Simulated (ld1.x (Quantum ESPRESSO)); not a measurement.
Pseudopotential generation for radium: TM, PBE, fully relativistic.

ld1.x (Quantum ESPRESSO) 7.5 input, shortened:

```
&input
   title='Ra', zed=88., rel=2, dft='PBE', iswitch=3,
   config='[Rn] 6d0 7s2 7p0', rel_dist='average'
 /
 &inputp
   pseudotype=2, tm=.true., lloc=0,
   nlcc=.false.
 /
3
7P  2  1   0.00   0.00  3.40  3.40  0.0
6D  3  2   0.00   0.00  3.45  3.45  0.0
7S  1  0   2.00   0.00  4.15  4.15  0.0
 &test
   configts(1)='6d0 7s2 7p0'
 /
```

Open shells are filled in proportion to 2j + 1 (rel_dist='average').

All-electron outer shells of the reference configuration (PBE, scalar-relativistic, ld1.x):

| shell | level (eV) | outermost node (bohr) | outermost maximum (bohr) |
| --- | --- | --- | --- |
| 6s | -34.97 | 0.86 | 1.53 |
| 6p | -16.58 | 0.98 | 1.84 |
| 7s | -3.28 | 2.00 | 4.10 |
| 6d | -1.31 | 1.22 | 3.03 |
| 7p | -1.01 | 2.56 | 5.74 |

Question: Estimate the cutoffs (Ry, on a coarse ladder) from which the occupation-weighted sum of valence levels, in a spherical-Bessel basis at the reference potential, stays within 10 and 1 mRy of its value at 400 Ry.

Answer: 6 Ry and 6 Ry. The cutoffs count occupied waves only; the empty 7p level needs 25 Ry at the loose tolerance.

Question: Does the potential have ghost states?

Answer: Ghost states, extra bound levels that the all-electron valence spectrum of the same l lacks: p1/2 at -35.1 eV, p3/2 at -17.7 eV. A true bound ghost makes a file unfit for plane-wave use.

Question: Tests: 6d0 7s1 7p0; 6d0 7s1.5 7p0; 6d0 7s1 7p1; 6d0.5 7s1.5 7p0; 6d1 7s0 7p0; 6d0 7s0 7p1; 6d0 7s0 7p2. Which has the largest error in its energy relative to the reference configuration, and how large is it?

Answer: 6d0 7s0 7p2, with +405 meV (all-electron minus pseudo) on +4.72 eV.

Timing: the calculation behind this took 4.8 s (wall time) on one thread (processor not recorded).
